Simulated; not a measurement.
Species: calcium atom, Ca, net charge 0, singlet state.

Property: triplet-singlet gap (E(triplet) - E(singlet); each state is the SCF solution reached for its spin; for the singlet the Hartree-Fock reference is unstable and T1 is 0.018), in kJ/mol. Correlated levels leave the core frozen; radicals and triplets are spin-unrestricted; no spin-orbit term is included. Frozen are the shells of the preceding noble gas and the d and f shells that filled before the atom's block. The outer core of K, Ca and their heavier congeners is not correlated, a term that matters for these elements. No relativistic terms. CBS marks a two-point X^-3 extrapolation of the correlation energy; Hartree-Fock from the larger set. [CCSD(T)-MP2]/basis is that difference in the basis named.

| level | program | triplet-singlet gap (kJ/mol) |
|---|---|---|
| HF/def2-TZVPPD | unnamed code | 97.4 |
| SVWN5/def2-TZVPD | unnamed code | 166.0 |
| PBE0/def2-TZVPD | unnamed code | 160.0 |
| BHLYP/def2-TZVPD | unnamed code | 177.7 |
| MP2/def2-SVPD | unnamed code | 139.4 |
| MP2/CBS(def2-TZVPPD,def2-QZVPPD) | unnamed code | 148.2 |
| RI-MP2/def2-QZVPPD | unnamed code | 145.3 |
| RI-MP2/CBS(def2-TZVPPD,def2-QZVPPD) | unnamed code | 148.1 |
| SCS-MP2/def2-SVPD | unnamed code | 151.0 |
| CCSD/def2-QZVPPD | unnamed code | 161.8 |
| CCSD/CBS(def2-TZVPPD,def2-QZVPPD) | unnamed code | 162.2 |
| CCSD(T)/def2-SVPD | unnamed code | 160.3 |
| CCSD(T)/def2-QZVPPD | unnamed code | 161.8 |
| RI-MP2/CBS(def2-TZVPPD,def2-QZVPPD)+[CCSD(T)-MP2]/def2-TZVPPD | unnamed code | 168.1 |

The program is a code for electronic structure.
